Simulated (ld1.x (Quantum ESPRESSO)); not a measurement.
## How hard is this Cu (Z = 29) TM potential?

* Element: Cu
* Generator: ld1.x (Quantum ESPRESSO) 7.5
* Type: norm-conserving Troullier–Martins (Kleinman–Bylander form)
* Functional: PBE
* Relativity: scalar-relativistic
* Frozen core: [Ne]
* Valence charge: 19
* Reference configuration: 3s2 3p6 3d10 4s1 4p0
* Partial waves: 3s (bound): rc 1.00 bohr; 3p (bound): rc 1.00 bohr; 3d (bound): rc 0.85 bohr
* Local potential: all-electron potential smoothed inside 0.85 bohr (lloc = -1)
* Core correction: Bessel-smoothed model core, default radius (core density twice the valence density)

Occupied shells without a wave of their own: 4s. They enter only through the test configuration that unscreens the potential, and ld1.x also counts them in the model core charge.

The pseudo-atom Hamiltonian at the reference potential is diagonalised in spherical Bessel functions j_l(qr) that vanish at 20 bohr, with q² up to the cutoff. All-electron valence levels (Ry): 3s -8.4305, 4s -0.3388, 3p -5.3024, 4p -0.0512, 3d -0.3703.

Problem. How do the lowest levels (Ry) of each channel move with the cutoff, and are there ghosts?

Solution.

| cutoff (Ry) | s #1 | s #2 | s #3 | p #1 | p #2 | p #3 | d #1 | f #1 | Σ f·Δε (mRy) |
| --- | --- | --- | --- | --- | --- | --- | --- | --- | --- |
| 8 | -6.8408 | -0.2293 | 0.0194 | -1.1594 | 0.0048 | 0.0891 | 0.0630 | 0.1122 | 32493.1 |
| 25 | -8.2629 | -0.3478 | 0.0073 | -3.9461 | -0.0305 | 0.0636 | 0.0628 | 0.1122 | 12808.6 |
| 50 | -8.3473 | -0.3514 | 0.0069 | -5.1489 | -0.0482 | 0.0566 | 0.0626 | 0.1122 | 5417.3 |
| 100 | -8.4236 | -0.3523 | 0.0068 | -5.3017 | -0.0514 | 0.0555 | 0.0605 | 0.1122 | 4326.3 |
| 180 | -8.4301 | -0.3537 | 0.0067 | -5.3024 | -0.0514 | 0.0555 | -0.2943 | 0.1122 | 759.4 |
| 400 | -8.4305 | -0.3538 | 0.0067 | -5.3025 | -0.0514 | 0.0555 | -0.3701 | 0.1122 | 0.0 |

Result: no extra level below or beside the all-electron valence levels (s, p, d, f tested); 10 mRy is reached at 300 Ry and 1 mRy at over 300 Ry.

ld1.x takes every shell without a wave as core, so the model core holds the 4s electrons as well and exchange and correlation see them twice. This cancels in the reference configuration, but the file is broken for other ones, and its errors say nothing about a proper core correction. Its largest configuration-test error is -1443 meV.

Run time: the run behind this needed 1.6 s of wall time on one thread (processor not recorded).
